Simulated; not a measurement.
Series MnX2(chelate) tetrahedral: r2SCAN-D4/def2-TZVP single points on relaxed structures, gas phase. HOMO and LUMO are taken over both spins. Binding counts from free atoms in the multiplicity of their measured ground term, without zero-point energy. The spins of the ions were chosen, not always searched. Names give formal oxidation states. The structures are stationary points that may keep the symmetry of their start. Remarks come from the PBE and PBE0 runs and from stability tests at other levels; not every state was tested. HOMO above LUMO (over both spins in singlets and doublets, within one spin in higher multiplets; at PBE or PBE0), or a gap under 0.15 eV within one spin, warns that the state may not be the lowest or that an electron is smeared out.

Task: Estimate the order by gap (eV), lowest first.
A. Mn(dadMe)Br2 (C4H8Br2MnN2) (sextet; oxidised ion quintet)
B. Mn(bpy)Cl2 (C10H8Cl2MnN2) (sextet; oxidised ion quintet)
C. Mn(bpy)Br2 (C10H8Br2MnN2) (sextet; oxidised ion quintet)

Result: A (1.05), B (1.18), C (1.31).

In full:

| species | atoms | state | geometry | HOMO (eV) | LUMO (eV) | gap (eV) | vertical IE (eV) | binding per atom (eV) | point group (within 0.1 Å) | remarks |
| --- | --- | --- | --- | --- | --- | --- | --- | --- | --- | --- |
| Mn(dadMe)Br2 (C4H8Br2MnN2) | 17 | sextet; oxidised ion quintet | PBE-D4/def2-SVP | -5.43 | -4.38 | 1.05 | 7.79 | 4.00 | C2 | gap within one spin near zero at PBE or PBE0 (+1 quintet), spin-contaminated (⟨S²⟩ up to 6.42) (+1 quintet) |
| Mn(bpy)Cl2 (C10H8Cl2MnN2) | 23 | sextet; oxidised ion quintet | PBE-D4/def2-SVP | -4.81 | -3.63 | 1.18 | 7.27 | 4.94 | C2 | spin-contaminated (⟨S²⟩ up to 6.21) (+1 quintet) |
| Mn(bpy)Br2 (C10H8Br2MnN2) | 23 | sextet; oxidised ion quintet | PBE-D4/def2-SVP | -5.02 | -3.70 | 1.31 | 7.36 | 4.91 | C2 | spin-contaminated (⟨S²⟩ up to 6.40) (+1 quintet) |

The gap (eV) runs from 1.05 (Mn(dadMe)Br2) to 1.31 (Mn(bpy)Br2). The vertical IE (eV) runs from 7.27 (Mn(bpy)Cl2) to 7.79 (Mn(dadMe)Br2).

Time and hardware: 12 of the runs behind this (inputs of 17 to 23 atoms) needed 8.5 to 81 s of wall time each (median 29 s), on 2 to 4 threads of AMD EPYC 7R13 or Arm Neoverse V2, plus one NVIDIA H100 GPU for 8 of the runs. For example: r2SCAN-D4/def2-TZVP single point (6 runs), 8.5 to 65 s each on 2 to 4 threads, plus one NVIDIA H100 GPU for 4 of the runs; PBE-D4/def2-SVP relaxation (3 runs), 58 to 80 s each on 2 to 4 threads, plus one NVIDIA H100 GPU for 2 of the runs. This isn't a like-for-like benchmark. The hosts and some GPUs were shared with other jobs. The program was a development build.
